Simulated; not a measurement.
Rf, 104 electrons, occupied as [Rn] 5f14 6d3.5 7s0.5 (fractional occupations, a model configuration). Method: scalar-relativistic Kohn-Sham, LDA (Slater exchange, Perdew-Wang correlation), spin-unpolarised, spherical densities, finite nucleus; Fermi nuclear charge, rms radius 5.95 fm (estimated from 0.836 A^(1/3) + 0.57 fm); computed with a radial shooting solver on a logarithmic mesh with Libxc functionals.

Normalised radial functions P(r) = r R(r), r in bohr:

```
   r/bohr * 5p (the largest magnitude, 1.54, reaches the edge; | marks zero)
 0.001256                             *
 0.001729                             *
 0.002381                             |*
 0.003279                             |*
  0.00448                             | *
 0.006169                             |  *
 0.008496                             |   *
   0.0117                             |    *
  0.01611                             |      *
  0.02201                             |       *
  0.03031                             |       *
  0.04174                             |   *
  0.05749                          *  |
  0.07853                   *         |
   0.1082                   *         |
   0.1489                             | *
   0.2051                             |              *
   0.2825                             |          *
   0.3859                  *          |
   0.5314  *                          |
   0.7318       *                     |
    1.008                    *        |
    1.377                           * |
    1.896                             *
    2.611                             *
    3.596                             *
    4.952                             *
    6.765                             *
    9.316                             *
```

5p: eigenvalue -335.39 eV, 3 radial nodes at r = 0.0506, 0.144, 0.336 bohr, <r> = 0.599 bohr, 90 % of the charge inside 0.851 bohr.

Timing: the run behind this took 0.21 s of wall time on one thread (processor not recorded).
